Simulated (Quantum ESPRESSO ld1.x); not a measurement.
Yb, configuration [Xe] 4f13.5 5d0.5 6s2 (fractional occupations, a model configuration).

Method: scalar-relativistic Kohn-Sham, LDA (Slater exchange, Perdew-Wang correlation), spin-polarised, spherical densities, point nucleus; open shells are filled with parallel spins first; computed with ld1.x of Quantum ESPRESSO 7.5.

Energy parts (eV):
total: -382350.2
kinetic: 416629.5
electron-nucleus: -941251.4
Hartree: 149998.6
exchange-correlation: -7726.9

Orbitals (lengths in bohr, moments of r in powers of bohr; <r^-3> diverges for s and p1/2; r(90%) holds 90 % of the orbital's charge):
1s down: occ. 1; eigenvalue (eV) -61195.3; r(90%) 0.0357; <r^2> 0.0005304; <r> 0.01967
1s up: occ. 1; eigenvalue (eV) -61195.3; r(90%) 0.0357; <r^2> 0.0005304; <r> 0.01967
2s up: occ. 1; eigenvalue (eV) -10372.1; r(90%) 0.129; <r^2> 0.008219; <r> 0.08338
2s down: occ. 1; eigenvalue (eV) -10372.1; r(90%) 0.129; <r^2> 0.008219; <r> 0.08338
2p up: occ. 3; eigenvalue (eV) -9145.07; r(90%) 0.121; <r^2> 0.006718; <r^-3> 15960; <r> 0.07417
2p down: occ. 3; eigenvalue (eV) -9145.05; r(90%) 0.121; <r^2> 0.006718; <r^-3> 15960; <r> 0.07417
3s up: occ. 1; eigenvalue (eV) -2340.48; r(90%) 0.318; <r^2> 0.05379; <r> 0.2169
3s down: occ. 1; eigenvalue (eV) -2340.24; r(90%) 0.318; <r^2> 0.05378; <r> 0.2169
3p up: occ. 3; eigenvalue (eV) -1970.66; r(90%) 0.324; <r^2> 0.05428; <r^-3> 3480; <r> 0.2164
3p down: occ. 3; eigenvalue (eV) -1970.43; r(90%) 0.324; <r^2> 0.05427; <r^-3> 3481; <r> 0.2164
3d up: occ. 5; eigenvalue (eV) -1519.61; r(90%) 0.305; <r^2> 0.04514; <r^-3> 457.7; <r> 0.1962
3d down: occ. 5; eigenvalue (eV) -1519.43; r(90%) 0.305; <r^2> 0.04513; <r^-3> 457.7; <r> 0.1962
4s up: occ. 1; eigenvalue (eV) -463.044; r(90%) 0.701; <r^2> 0.2689; <r> 0.4880
4s down: occ. 1; eigenvalue (eV) -462.582; r(90%) 0.701; <r^2> 0.2690; <r> 0.4880
4p up: occ. 3; eigenvalue (eV) -341.538; r(90%) 0.754; <r^2> 0.3058; <r^-3> 793.6; <r> 0.5182
4p down: occ. 3; eigenvalue (eV) -341.086; r(90%) 0.754; <r^2> 0.3058; <r^-3> 793.4; <r> 0.5183
4d up: occ. 5; eigenvalue (eV) -181.619; r(90%) 0.842; <r^2> 0.3638; <r^-3> 87.86; <r> 0.5596
4d down: occ. 5; eigenvalue (eV) -181.178; r(90%) 0.842; <r^2> 0.3639; <r^-3> 87.83; <r> 0.5596
5s up: occ. 1; eigenvalue (eV) -57.4808; r(90%) 1.74; <r^2> 1.623; <r> 1.200
5s down: occ. 1; eigenvalue (eV) -57.1822; r(90%) 1.74; <r^2> 1.624; <r> 1.200
5p up: occ. 3; eigenvalue (eV) -29.5667; r(90%) 2.12; <r^2> 2.351; <r^-3> 98.41; <r> 1.435
5p down: occ. 3; eigenvalue (eV) -29.2787; r(90%) 2.12; <r^2> 2.351; <r^-3> 98.36; <r> 1.435
4f up: occ. 7; eigenvalue (eV) -6.6480; r(90%) 1.32; <r^2> 0.7918; <r^-3> 12.66; <r> 0.7622
4f down: occ. 6.5; eigenvalue (eV) -6.2351; r(90%) 1.33; <r^2> 0.7966; <r^-3> 12.63; <r> 0.7638
6s up: occ. 1; eigenvalue (eV) -4.5496; r(90%) 5.56; <r^2> 15.91; <r> 3.733
6s down: occ. 1; eigenvalue (eV) -4.3402; r(90%) 5.63; <r^2> 16.27; <r> 3.773
5d up: occ. 0.5; eigenvalue (eV) -1.5605; r(90%) 5.37; <r^2> 12.65; <r^-3> 2.552; <r> 3.134
5d down: occ. 0; eigenvalue (eV) -1.3270; r(90%) 5.58; <r^2> 13.53; <r^-3> 2.464; <r> 3.224

The highest occupied level is 5d up at -1.561 eV. Summed over all electrons, <r^2> = 73.53 bohr^2, which gives a Langevin (diamagnetic) susceptibility term of -58.2 x 10^-6 cm^3/mol.

The calculation behind this took 1.3 s on one thread of Intel Xeon at 2.6 GHz. The host was shared with other jobs.
